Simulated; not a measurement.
Results of a calculation; reference values are marked as such.
All-electron atom: Ge2+ in [Ne] 3s2 3p5.5 3d10 4s2 4d0.5 (fractional occupations, a model configuration).

Code: a radial shooting solver on a logarithmic mesh with Libxc functionals. Model: Dirac Kohn-Sham, LDA (Slater exchange, Perdew-Wang correlation), spin-unpolarised, spherical densities, finite nucleus; open shells fill j = l - 1/2 first; Fermi nuclear charge, rms radius 4.0742 fm.

Energy parts (eV):
part                       energy
total                  -56947.242
kinetic                 58134.617
electron-nucleus      -136717.905
Hartree                 23694.518
exchange-correlation    -2058.473

Orbitals (lengths in bohr, moments of r in powers of bohr; <r^-3> diverges for s and p1/2):
| orbital | occ. | eigenvalue (eV) | <r> | <1/r> | <r^-3> |
|---|---|---|---|---|---|
| 1s1/2 | 2 | -10969.21 | 0.04706 | 32.34 | - |
| 2s1/2 | 2 | -1398.265 | 0.2101 | 7.139 | - |
| 2p1/2 | 2 | -1248.620 | 0.1813 | 7.109 | - |
| 2p3/2 | 4 | -1216.781 | 0.1849 | 6.915 | 958.2 |
| 3s1/2 | 2 | -195.8088 | 0.6229 | 2.299 | - |
| 3p1/2 | 2 | -146.2883 | 0.6365 | 2.177 | - |
| 3p3/2 | 3.5 | -141.9481 | 0.6470 | 2.130 | 131.6 |
| 3d3/2 | 4 | -57.3896 | 0.7105 | 1.825 | 15.04 |
| 3d5/2 | 6 | -56.7790 | 0.7151 | 1.813 | 14.62 |
| 4s1/2 | 2 | -32.6500 | 1.870 | 0.7059 | - |
| 4d3/2 | 0.5 | -10.4977 | 3.482 | 0.3683 | 0.6662 |
| 4d5/2 | 0 | -10.4712 | 3.492 | 0.3674 | 0.6544 |

The highest occupied level is 4d3/2 at -10.498 eV. The electron density at the nucleus is 3.158e+04 e/bohr^3.

The calculation behind this took 0.14 s (wall time) on one thread (processor not recorded).
